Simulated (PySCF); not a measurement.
KAt: from constants to spectrum

RHF-CCSD(T) constants of KAt, ¹Σ⁺ (singlet), closed shell (PySCF, scalar-relativistic core potentials, basis sets K def2-SVP, At def2-SVP with ECP60; masses 38.9637 and 209.9871 u):

* ωe: 162.5 cm⁻¹
* ωexe: 0.424 cm⁻¹
* Be: 0.049593 cm⁻¹
* αe: 0.000212 cm⁻¹
* D (centrifugal): 1.85e-08 cm⁻¹
* De to K + At: 2.95 eV

Give the vibrational terms G(v) and spacings up to v = 6.

G(v) = ωe(v+½) − ωexe(v+½)².

```
v  G(v) (cm⁻¹)  G(v) − G(v−1)  Bv (cm⁻¹)
0         81.1                   0.04949
1        242.8          161.7    0.04927
2        403.6          160.8    0.04906
3        563.6          160.0    0.04885
4        722.7          159.1    0.04864
5        880.9          158.3    0.04843
6       1038.3          157.4    0.04822
```

How well does the Morse estimate ωe²/(4ωexe) reproduce De, and what is D0?

It gives 1.93 eV, 65 % of the computed De. D0 = De − G(0) = 2.95 − 0.01 = 2.94 eV.

Correlated steps freeze 9 core orbitals. Correlated levels converge slowly with the basis: in double zeta they bind strong bonds too weakly, by up to about 1 eV, and carry superposition errors of some tenths. Spin–orbit coupling is left out, which matters for elements this heavy, above all for dissociation energies. Where the molecule has an RHF reference, its open-shell atoms are computed with UHF.
